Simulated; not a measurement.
One elementary step

Start structure (SiN2H5Br, singlet), relaxed at PBE0-D4/def2-TZVP:

Si1  (0.757, 0.303, -0.875)
Br2  (-0.071, -1.769, -1.658)
H3  (-0.271, -0.939, 1.138)
N4  (0.646, -0.517, 1.009)
N5  (-0.754, 1.149, -0.669)
H6  (0.779, 0.208, 1.707)
H7  (1.348, -1.239, 1.136)
H8  (-0.782, 2.102, -0.997)
H9  (-1.652, 0.702, -0.793)
(Å)

The step: SiN₂H₅Br ([NH2][Si]([NH3])[Br]) → SiN₂H₅ ([NH2][Si][NH3]) + Br; bonds broken: Si1–Br2. Program: an electronic-structure code. Basis: def2-TZVPP and def2-QZVPP. Cores are frozen in the correlated methods. Filled d shells of the heavier atoms are correlated. The def2 sets are not built for correlating such inner shells, so the correlated values are less sure here. Extrapolation: Hartree–Fock as exp(−7.88 √X), correlation as X^−2.97. Energies below are by CCSD(T) at an estimated basis limit (MP2 extrapolated from triple and quadruple zeta, plus CCSD(T) − MP2 in triple zeta).

Task: What are the electronic barrier and the energy of the step, from the start structure to the end structure? (Judge from chemistry; the value comes from the calculation.)

Result: By the calculation: Barrier 96.1 kJ/mol; step energy 85.4 kJ/mol (uphill); reverse barrier, their difference, 10.8 kJ/mol. Barrier and step energy count from the start structure, the reverse barrier from the end structure.

The saddle point: One imaginary mode of 119i cm⁻¹.
```csv
pair,start (Å),saddle (Å),end (Å)
Si1–Br2,2.36,3.60,4.09
```

Zero-point energy (harmonic, PBE0-D4): ZPE is 174.0 kJ/mol at the start and 166.5 kJ/mol at the saddle, so the barrier goes from 96.1 to 88.7 kJ/mol.

First-order rate constant out of the start structure at 898 K by transition-state theory, with harmonic vibrational free energies alone and no tunnelling: ΔA‡ = 108.6 kJ/mol, so k = (kB T/h) exp(−ΔA‡/kB T) ≈ 10^7 s⁻¹ (an order of magnitude at best: rotation, the number of equivalent paths and anharmonicity are left out).

The T1 diagnostic stays at or below 0.013.

Labels in which every atom is bracketed show which atoms are joined, not bond orders.

For scale, one of the runs: CCSD(T)/def2-TZVPP, 222 basis functions, launched by `dft run in.yaml --threads 4 --pin off --events-out ev --progress --plain --max-ram 9574MiB`. The run took 2.5 min on 4 CPU threads of an Arm Neoverse V1 (shared host), with 3.5 GiB of host memory at its peak.
